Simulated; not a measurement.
Results of a calculation; reference values are marked as such.
Problem. These are the eigenvalues of the occupied orbitals of an atom or ion with whole-number occupations (hartree). Code: a radial shooting solver on a logarithmic mesh with Libxc functionals. Model: scalar-relativistic Kohn-Sham, PBE, spin-unpolarised, spherical densities, point nucleus.

| orbital | eigenvalue |
|---|---|
| 1s | -3714.965 |
| 2s | -749.6134 |
| 2p | -649.0259 |
| 3s | -248.3483 |
| 3p | -219.7412 |
| 3d | -193.2162 |
| 4s | -114.7937 |
| 4p | -104.2597 |
| 4d | -93.75687 |

Which element is it, and in what charge state? The configuration may be excited.

Solution. Z = 86, radon, charge +48: Rn48+ in [Kr] 4d2. The list shows which subshells hold electrons but not how many an open one holds; the 1s level, -3715 hartree, gives Z - s = 86.2 by -(Z - s)^2/2, which with screening and relativity narrows Z to a few neighbours, and the depths of the outer levels then fix element, charge and occupations together.

The calculation behind this took 0.16 s of wall time on one thread (processor not recorded).
